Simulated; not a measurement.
# Worked example: the step energy

An elementary step of CH7ClOSi, closed shell (CH₅ClSi ([CH3][SiH2][Cl]) + H₂O → SiH₃ClO ([OH][SiH2][Cl]) + CH₄; Si–C, H–O broken or loosened, Si–O, C–H formed or tightened). “Start” and “end” are the PBE0-D4/def2-TZVP structures reached by relaxing down either side of its saddle point, with the molecules still in contact.

Basis: def2-TZVPP and def2-QZVPP; cores frozen in the correlated methods.

Energies in eV:

| quantity | end | start |
| --- | --- | --- |
| Hartree–Fock, triple zeta (X = 3) | -23549.28029 | -23548.15253 |
| Hartree–Fock, quadruple zeta (X = 4) | -23550.04768 | -23548.90605 |
| MP2 correlation, X = 3 | -20.54224 | -20.71257 |
| MP2 correlation, X = 4 | -22.22638 | -22.41222 |
| CCSD(T) correlation, X = 3 | -22.73193 | -22.91434 |

Problem. Work out the step energy at the basis limit: extrapolate Hartree–Fock as E(X) = E∞ + A exp(−7.88 √X) and the MP2 correlation as E(X) = E∞ + B X^−2.97 (the exponents that Neese and Valeev fitted for def2-TZVPP and QZVPP), then add CCSD(T) − MP2 in triple zeta.

Solution. Each step is linear, so take the differences first (end − start): Hartree–Fock -1.12776 (X = 3) and -1.14163 (X = 4); MP2 correlation 0.17033 and 0.18584; CCSD(T) correlation 0.18241.
Two points give E∞ = E(4) + w [E(4) − E(3)], with w = 1/(exp(7.88 (2 − √3)) − 1) = 0.1377 for Hartree–Fock and w = 1/((4/3)^2.97 − 1) = 0.7407 for the correlation.
Hartree–Fock: -1.14163 + 0.1377 × (-0.01387) = -1.1435 eV.
MP2 correlation: 0.18584 + 0.7407 × 0.01551 = 0.1973 eV.
CCSD(T) − MP2: 0.18241 − 0.17033 = 0.0121 eV.
Sum: -1.1435 + 0.1973 + 0.0121 = -0.9341 eV, or -21.54 kcal/mol. Plain CCSD(T) in triple zeta gives -0.9454 eV, so the larger basis shifts the result by 0.0113 eV.

T1 diagnostic: at most 0.011.

Labels in which every atom is bracketed show which atoms are joined, not bond orders.

For scale, one of the runs: CCSD(T)/def2-TZVPP, 244 basis functions, launched by `dft run in.yaml --threads 4 --pin off --events-out ev --progress --plain --max-ram 9574MiB`. The run took 2.1 min on 4 CPU threads of an Intel Xeon (shared host), with 4.7 GiB of host memory at its peak.
